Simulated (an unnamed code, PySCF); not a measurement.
Gas-phase reaction R1 → P1, each structure at its B3LYP-D3(BJ)/def2-TZVP stationary point, reached from a drawn start; harmonic modes at that level show minima.
R1, AlBClH5O (SMILES B[O][AlH2-][ClH+]) (charge 0, multiplicity 1):
```xyz
9

Al     0.961     0.550    -1.014
O     -0.711     0.282    -0.600
B     -1.546    -0.202     0.294
H      1.479     2.015    -0.782
H      1.564    -0.468    -2.048
H     -1.111    -0.716     1.329
H     -2.735    -0.178     0.166
Cl     1.697    -0.561     1.214
H      0.402    -0.722     1.443
```
P1, AlBClH5O (SMILES BO.[AlH2][Cl]) (charge 0, multiplicity 1, Z-matrix in Å and degrees):
```
B
O 1 1.3280
H 2 0.9745 1 113.81
H 1 1.1848 2 122.36 3 178.72
H 1 1.2302 4 116.68 2 -177.85
Al 5 1.9553 1 127.78 4 -147.97
H 6 1.5678 5 96.56 1 -170.83
H 6 1.5890 7 123.21 5 -96.61
Cl 6 2.1198 7 119.45 5 102.52
```

P less R. No zero-point or thermal terms. One arrangement of each flexible species, with no search for the lowest. No counterpoise correction.

Cores are frozen in the correlated methods.

Run with the unnamed code (Gaussian basis) for Hartree–Fock, density functionals and correlated methods; PySCF for the D3/D4 terms. No computed number here is a measurement.

| level | reaction energy (kJ/mol) |
|---|---|
| SVWN5/def2-TZVPPD | -16.9 |
| BLYP-D4/def2-TZVPPD | -18.8 |
| revPBE-D4/def2-TZVPPD | -26.5 |
| B3LYP/def2-TZVPPD | -24.1 |
| PBE0/def2-TZVPPD | -30.3 |
| BHLYP/def2-TZVPPD | -26.6 |
| B2PLYP-D3(BJ)/def2-TZVPPD | -23.6 |
| MP2/aug-cc-pV(D+d)Z | … |
| MP2/aug-cc-pV(T+d)Z | … |

Task: Some entries are withheld; supply them.

Result: 
- MP2/aug-cc-pV(D+d)Z, reaction energy (kJ/mol): -24.4
- MP2/aug-cc-pV(T+d)Z, reaction energy (kJ/mol): -21.6

The unnamed code is a quantum-chemistry and plane-wave program.
